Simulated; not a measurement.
Results of a calculation; reference values are marked as such.
These are the eigenvalues of the occupied orbitals of an atom or ion with whole-number occupations (eV). Level of theory: scalar-relativistic Kohn-Sham, PBEsol, spin-polarised, spherical densities, finite nucleus; Fermi nuclear charge, rms radius of each element as measured or else 0.836 A^(1/3) + 0.57 fm (a radial shooting solver on a logarithmic mesh with Libxc functionals).

orbital  eigenvalue
1s up     -101330.4
1s down   -101330.3
2s up     -18584.48
2s down   -18584.44
2p up     -15728.36
2p down   -15728.31
3s up     -4625.357
3s down   -4625.312
3p up     -3819.972
3p down   -3819.921
3d up     -3058.274
3d down   -3058.228
4s up     -1159.776
4s down   -1159.704
4p up     -895.9907
4p down   -895.9131
4d up     -609.5725
4d down   -609.4865
4f up     -298.5866
4f down   -298.4937
5s up     -275.4292
5s down   -275.2322
5p up     -197.2508
5p down   -197.0406
5d up     -110.9529
5d down   -110.5307
6s up      -78.6808
6s down    -76.7987
6p up      -59.3257

Which element is it, and in what charge state? The configuration may be excited. Open shells, if any, are filled with parallel spins first.

Answer. Z = 87, francium, charge +5: Fr5+ in [Hg] 6p2. The list shows which subshells hold electrons but not how many an open one holds; the 1s level, -3723.8 hartree, gives Z - s = 86.3 by -(Z - s)^2/2, which with screening and relativity narrows Z to a few neighbours, and the depths of the outer levels then fix element, charge and occupations together.

Timing: the run behind this took 0.32 s of wall time on one thread (processor not recorded).
